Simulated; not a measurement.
Results of a calculation; reference values are marked as such.
The silver ion Ag29+, 18 electrons, occupied as [Ar]. Level of theory: scalar-relativistic Kohn-Sham, BLYP, spin-polarised, spherical densities, point nucleus (a radial shooting solver on a logarithmic mesh with Libxc functionals).

Radial electron density D(r) = 4 pi r^2 rho(r):

r (bohr),D(r) (e/bohr)
0.002865,7.578
0.003585,10.78
0.004449,14.92
0.005566,20.45
0.006908,27.05
0.008642,35.03
0.01073,43.27
0.01331,51.12
0.01665,57.41
0.02067,60.34
0.02586,59.46
0.03209,55.90
0.04015,52.66
0.04983,53.91
0.06185,61.05
0.07737,70.56
0.09603,72.97
0.1201,61.71
0.1491,42.24
0.1865,27.98
0.2315,27.90
0.2873,32.13
0.3595,26.99
0.4461,14.26
0.5582,4.151
0.6927,0.6621
0.8667,0.04488
1.076,0.001316

D(r) has 3 maxima, at r = 0.0220, 0.0908, 0.294 bohr, and minima at 0.0428, 0.207 bohr, inside which lie 2.00, 10.41 electrons.

Time and hardware: the calculation behind this took 0.1 s on one thread of Arm Neoverse V2. The host was shared with other jobs.
